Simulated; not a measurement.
Ionisation ladder of lead, from Pb XLV to Pb LXVI. Each ion is in the ground configuration listed by NIST, and IE = E(next ion) - E(this ion). Method: non-relativistic Kohn-Sham, LDA (Slater exchange, Perdew-Wang correlation), spin-unpolarised, spherical densities, point nucleus; relativity is left out, which matters for an element this heavy; computed with a radial shooting solver on a logarithmic mesh with Libxc functionals.

[
 {"species": "Pb XLV", "configuration": "[Kr] 4d2", "IE, Delta-SCF (eV)": "2206.5", "-e(HOMO) (eV)": "2174.8", "HOMO": "4d", "IE, NIST (eV)": "2230", "kind": "theory", "error (eV)": "-23.5"},
 {"species": "Pb XLVI", "configuration": "[Kr] 4d1", "IE, Delta-SCF (eV)": "2270.4", "-e(HOMO) (eV)": "2238.4", "HOMO": "4d", "IE, NIST (eV)": "2292", "kind": "theory", "error (eV)": "-21.6"},
 {"species": "Pb XLVII", "configuration": "[Kr]", "IE, Delta-SCF (eV)": "2509.6", "-e(HOMO) (eV)": "2478.5", "HOMO": "4p", "IE, NIST (eV)": "2543", "kind": "theory", "error (eV)": "-33.4"},
 {"species": "Pb XLVIII", "configuration": "[Ar] 3d10 4s2 4p5", "IE, Delta-SCF (eV)": "2571.9", "-e(HOMO) (eV)": "2540.7", "HOMO": "4p", "IE, NIST (eV)": "2605", "kind": "theory", "error (eV)": "-33.1"},
 {"species": "Pb XLIX", "configuration": "[Ar] 3d10 4s2 4p4", "IE, Delta-SCF (eV)": "2634.4", "-e(HOMO) (eV)": "2603.1", "HOMO": "4p", "IE, NIST (eV)": "2671", "kind": "theory", "error (eV)": "-36.6"},
 {"species": "Pb L", "configuration": "[Ar] 3d10 4s2 4p3", "IE, Delta-SCF (eV)": "2697.2", "-e(HOMO) (eV)": "2665.8", "HOMO": "4p", "IE, NIST (eV)": "2735", "kind": "theory", "error (eV)": "-37.8"},
 {"species": "Pb LI", "configuration": "[Ar] 3d10 4s2 4p2", "IE, Delta-SCF (eV)": "2760.0", "-e(HOMO) (eV)": "2728.6", "HOMO": "4p", "IE, NIST (eV)": "2965", "kind": "theory", "error (eV)": "-205.0"},
 {"species": "Pb LII", "configuration": "[Ar] 3d10 4s2 4p1", "IE, Delta-SCF (eV)": "2822.9", "-e(HOMO) (eV)": "2791.5", "HOMO": "4p", "IE, NIST (eV)": "3036", "kind": "theory", "error (eV)": "-213.1"},
 {"species": "Pb LIII", "configuration": "[Ar] 3d10 4s2", "IE, Delta-SCF (eV)": "2981.7", "-e(HOMO) (eV)": "2951.1", "HOMO": "4s", "IE, NIST (eV)": "3211", "kind": "theory", "error (eV)": "-229.3"},
 {"species": "Pb LIV", "configuration": "[Ar] 3d10 4s1", "IE, Delta-SCF (eV)": "3041.4", "-e(HOMO) (eV)": "3012.0", "HOMO": "4s", "IE, NIST (eV)": "3282", "kind": "semi-emp.", "error (eV)": "-240.7"},
 {"species": "Pb LV", "configuration": "[Ar] 3d10", "IE, Delta-SCF (eV)": "5438.5", "-e(HOMO) (eV)": "5365.6", "HOMO": "3d", "IE, NIST (eV)": "5414", "kind": "theory", "error (eV)": "+24.5"},
 {"species": "Pb LVI", "configuration": "[Ar] 3d9", "IE, Delta-SCF (eV)": "5585.1", "-e(HOMO) (eV)": "5511.6", "HOMO": "3d", "IE, NIST (eV)": "5555", "kind": "theory", "error (eV)": "+30.1"},
 {"species": "Pb LVII", "configuration": "[Ar] 3d8", "IE, Delta-SCF (eV)": "5733.3", "-e(HOMO) (eV)": "5659.0", "HOMO": "3d", "IE, NIST (eV)": "5703", "kind": "theory", "error (eV)": "+30.3"},
 {"species": "Pb LVIII", "configuration": "[Ar] 3d7", "IE, Delta-SCF (eV)": "5882.7", "-e(HOMO) (eV)": "5807.8", "HOMO": "3d", "IE, NIST (eV)": "5862", "kind": "theory", "error (eV)": "+20.7"},
 {"species": "Pb LIX", "configuration": "[Ar] 3d6", "IE, Delta-SCF (eV)": "6033.6", "-e(HOMO) (eV)": "5957.9", "HOMO": "3d", "IE, NIST (eV)": "6015", "kind": "theory", "error (eV)": "+18.6"},
 {"species": "Pb LX", "configuration": "[Ar] 3d5", "IE, Delta-SCF (eV)": "6185.8", "-e(HOMO) (eV)": "6109.5", "HOMO": "3d", "IE, NIST (eV)": "6162", "kind": "theory", "error (eV)": "+23.8"},
 {"species": "Pb LXI", "configuration": "[Ar] 3d4", "IE, Delta-SCF (eV)": "6339.3", "-e(HOMO) (eV)": "6262.3", "HOMO": "3d", "IE, NIST (eV)": "6442", "kind": "theory", "error (eV)": "-102.7"},
 {"species": "Pb LXII", "configuration": "[Ar] 3d3", "IE, Delta-SCF (eV)": "6494.1", "-e(HOMO) (eV)": "6416.5", "HOMO": "3d", "IE, NIST (eV)": "6597", "kind": "theory", "error (eV)": "-102.9"},
 {"species": "Pb LXIII", "configuration": "[Ar] 3d2", "IE, Delta-SCF (eV)": "6650.1", "-e(HOMO) (eV)": "6571.9", "HOMO": "3d", "IE, NIST (eV)": "6767", "kind": "theory", "error (eV)": "-116.9"},
 {"species": "Pb LXIV", "configuration": "[Ar] 3d1", "IE, Delta-SCF (eV)": "6807.3", "-e(HOMO) (eV)": "6728.5", "HOMO": "3d", "IE, NIST (eV)": "6924", "kind": "theory", "error (eV)": "-116.7"},
 {"species": "Pb LXV", "configuration": "[Ar]", "IE, Delta-SCF (eV)": "7225.7", "-e(HOMO) (eV)": "7157.8", "HOMO": "3p", "IE, NIST (eV)": "7362", "kind": "theory", "error (eV)": "-136.3"},
 {"species": "Pb LXVI", "configuration": "[Ne] 3s2 3p5", "IE, Delta-SCF (eV)": "7361.8", "-e(HOMO) (eV)": "7293.7", "HOMO": "3p", "IE, NIST (eV)": "7500", "kind": "theory", "error (eV)": "-138.2"}
]

Reference values: NIST Atomic Spectra Database (exp. = measured, semi-emp. = semi-empirical, theory = theoretical value adopted there). The ionisation energy per charge of the ion left behind rises most, in proportion, at Pb LV ([Ar] 3d10), from 56.321 to 98.881 eV. Relativity is left out here, which matters for elements this heavy. Spin polarisation and multiplet splitting are left out, so open shells lie too high by an amount that depends on their filling.

Beside tabulated values, note that spin-unpolarised runs miss the spin-polarisation part of the exchange energy of open shells.

Time and hardware: 23 timed runs behind this took 0.05 to 0.09 s of wall time each (median 0.06 s), on one thread (processor not recorded).
